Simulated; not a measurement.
Computed with an electronic-structure code on PBE0-D4/def2-TZVP structures; ΔE is electronic, products minus reactants. CBS: MP2 limit from def2 TZ/QZ plus the TZ coupled-cluster correction, frozen cores. This one scheme is used for every species. Functionals use def2-TZVPP. HSE06 is defined as in plane-wave codes. One conformer a species, not always the lowest.

Consider the formal exchange of groups at a C–O bond: `C=COC=O` + `CS(C)(=O)=O` → `C=CCS(C)(=O)=O` + `O=CO`.

Is it downhill or uphill in electronic energy at CCSD(T)/CBS, and by how much? (Best estimate.)

The calculation gave: Downhill: ΔE = -0.54 eV.

What do these levels give: PBE-D4, CAM-B3LYP-D4, ωB97M-V, PBE-QIDH, revPBE, HSE06, BHLYP, CCSD/def2-SVP, MP2/def2-TZVPP, CCSD(T)/def2-TZVPP, MP2/def2-QZVPP, HF/CBS(def2)? (Best estimate.)

The calculation gave: PBE-D4 -0.49, CAM-B3LYP-D4 -0.46, ωB97M-V -0.51, PBE-QIDH -0.53, revPBE -0.45, HSE06 -0.48, BHLYP -0.43, CCSD/def2-SVP -0.54, MP2/def2-TZVPP -0.59, CCSD(T)/def2-TZVPP -0.54, MP2/def2-QZVPP -0.59, HF/CBS(def2) -0.43 eV.

Largest T1 diagnostic among the species: 0.016.

From BLYP to BHLYP (50 % exact exchange), in def2-TZVPP and without D4, ΔE moves by −0.05 eV. The D4 term adds −0.06 eV with B3LYP and −0.04 eV with PBE0; it sums over pairs of atoms, weighted by their polarisabilities, and B3LYP, whose exchange is more repulsive, gets the larger term. Leaving LDA and LC-ωPBE aside and taking each functional with its dispersion term where it has one, the values, not all of them listed here, spread over 0.08 eV, from PBE-QIDH to BLYP-D4.

B3LYP here is the variant with VWN-RPA as its local correlation; programs differ in this.

Wall-clock times of runs on species here (5 to 15 atoms): BLYP-D4/def2-TZVPP single point (4 runs), 1.2 to 7 s each on 2 to 4 threads, plus one NVIDIA H100 GPU for one of the runs; CCSD(T)/def2-QZVPP single point, 8 min on 2 threads. They ran on various AMD EPYC and Arm Neoverse processors. The hosts and some GPUs were shared, and the program was a development build.
